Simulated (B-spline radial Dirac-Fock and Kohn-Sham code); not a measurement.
**Subshell cross sections of Sg, photon energy 2050 eV**

System: neutral seaborgium, [Rn] 5f14 6d4 7s2 (predicted ground configuration).

Model: independent-particle photoionisation in a Dirac-Hartree-Slater potential with a Latter tail, all multipoles, thresholds from Dirac-Fock ΔSCF. Program: a radial atomic solver. The asymmetry parameter β is from the dipole term alone. Kinetic energies are from the vacuum level. Open shells are spread statistically over j, without multiplet splitting.

```csv
subshell,electrons,binding (eV),kinetic (eV),σ (kb),β
4p3/2,4,1694.7,355.3,89.5,0.27
4d3/2,4,1345.2,704.8,129,0.32
4d5/2,6,1254.6,795.4,200,0.81
4f5/2,6,793.6,1256.4,270,0.87
4f7/2,8,768.3,1281.7,?,?
5s,2,607.9,1442.1,7.72,1.06
5p1/2,2,510.0,1540.0,5.96,1.02
5p3/2,4,367.9,1682.1,28.9,1.09
5d3/2,4,224.0,1826.0,32.5,0.94
5d5/2,6,202.9,1847.1,47.5,1.30
5f5/2,6,36.54,2013.5,33.3,1.10
5f7/2,8,32.93,2017.1,41.3,1.11
6s,2,100.7,1949.3,1.85,1.15
6p1/2,2,66.79,1983.2,1.31,1.20
6p3/2,4,40.82,2009.2,4.89,1.18
6d3/2,1.6,6.96,2043.0,1.05,1.02
6d5/2,2.4,5.86,2044.1,1.34,1.35
7s,2,8.15,2041.9,0.196,1.17
```

Question: What are σ and β for 4f7/2?

Answer: σ = 341 kb, the largest of all subshells and 28 % of the total, and β = 0.91.

Run: 16 s of CPU time on 1 thread of Neoverse-N1 (shared host), peak memory 0.56 GiB.

Values without a named source are computed, but for edge energies of neutral atoms, which are taken from tables.
